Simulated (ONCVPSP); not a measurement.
## Scattering properties, ONCV potential for Tm

Tm, optimised norm-conserving Vanderbilt (ONCV), made with ONCVPSP 4.0.1 (PBEsol, scalar-relativistic). Core [Kr] 4d10, reference 4f13 5s2 5p6 5d1 6s1. Waves: 5s+6s: rc 1.60 bohr, ncon 4, nbas 8, qcut 6.1 1/bohr, 2 projectors; 5p: rc 2.20 bohr, ncon 4, nbas 7, qcut 4.9 1/bohr, 2 projectors, debl 0.9 Ha; 5d: rc 4.00 bohr, ncon 4, nbas 9, qcut 4.3 1/bohr, 2 projectors, debl 3.4 Ha; 4f: rc 0.90 bohr, ncon 4, nbas 8, qcut 17.7 1/bohr, 2 projectors, debl 2.9 Ha. Local part: polynomial inside 0.90 bohr (lpopt 5, dvloc0 2 Ha). Core correction: Teter function, fcfact 2.5, rcfact 1.25.

In the p channel the program set the typed energies aside and used -0.975, 0.250 Ha.

The phase is arctan(r·R′/R) of the radial function R(r), unwrapped; energies in Ha, scanned from -3 to 5 Ha. A pole is an energy at which the radial function vanishes at the test radius. The pseudo phase is shifted by a multiple of π to meet the all-electron one at the reference energy, and phase errors are pseudo minus all-electron; the curves can meet again beyond the range given. Levels narrower than the energy grid can be missing from the lists of poles.

**Question.** For each channel, where are the poles, and over which energies does the pseudopotential scatter like the atom?

**Answer.**

```
channel  radius (bohr)  reference energy (Ha)  poles, all-electron      poles, pseudo  unbroken range about the reference energy with phases within 0.05 rad  phase error 1 Ha above the reference energy (rad)
      s           1.62                  -0.14                -0.80              -0.80                                                        the whole range                                             -0.000
      p           2.24                  -0.98          -0.65, 4.30  -0.65, 2.43, 4.51                                                              below 2.2                                             -0.000
      d           4.07                  -0.03     0.10, 1.24, 3.22   0.14, 3.19, 4.05                                                            -0.1 to 0.1                                             +2.082
      f           0.91                  -0.10                 2.18               2.18                                                        the whole range                                             +0.000
```

Note: ghosts flagged at negative energy: s at -149.3 eV; GHOST(+) flagged for p at 65.3 eV. A true bound ghost makes a file unfit for plane-wave use.

Phases in the f channel:

| E (Ha) | all-electron | pseudo |
| --- | --- | --- |
| -2.98 | 0.646 | 0.646 |
| -2.76 | 0.564 | 0.565 |
| -2.54 | 0.467 | 0.468 |
| -2.32 | 0.352 | 0.352 |
| -2.10 | 0.217 | 0.217 |
| -1.88 | 0.062 | 0.062 |
| -1.66 | -0.109 | -0.109 |
| -1.44 | -0.289 | -0.289 |
| -1.22 | -0.466 | -0.466 |
| -1.00 | -0.631 | -0.631 |
| -0.78 | -0.779 | -0.779 |
| -0.56 | -0.906 | -0.906 |
| -0.34 | -1.015 | -1.015 |
| -0.12 | -1.106 | -1.106 |
| 0.10 | -1.184 | -1.184 |
| 0.32 | -1.250 | -1.250 |
| 0.54 | -1.307 | -1.307 |
| 0.76 | -1.357 | -1.357 |
| 0.98 | -1.400 | -1.400 |
| 1.20 | -1.438 | -1.438 |
| 1.42 | -1.473 | -1.473 |
| 1.64 | -1.504 | -1.504 |
| 1.86 | -1.533 | -1.533 |
| 2.08 | -1.559 | -1.559 |
| 2.30 | -1.584 | -1.584 |
| 2.52 | -1.607 | -1.607 |
| 2.74 | -1.629 | -1.629 |
| 2.96 | -1.650 | -1.650 |
| 3.18 | -1.671 | -1.671 |
| 3.40 | -1.690 | -1.690 |
| 3.62 | -1.710 | -1.710 |
| 3.84 | -1.729 | -1.729 |
| 4.06 | -1.748 | -1.748 |
| 4.28 | -1.768 | -1.768 |
| 4.50 | -1.787 | -1.787 |
| 4.72 | -1.807 | -1.807 |
| 4.94 | -1.828 | -1.827 |

Time and hardware: the ONCVPSP run behind this took 11 s of wall time on one thread (processor not recorded).
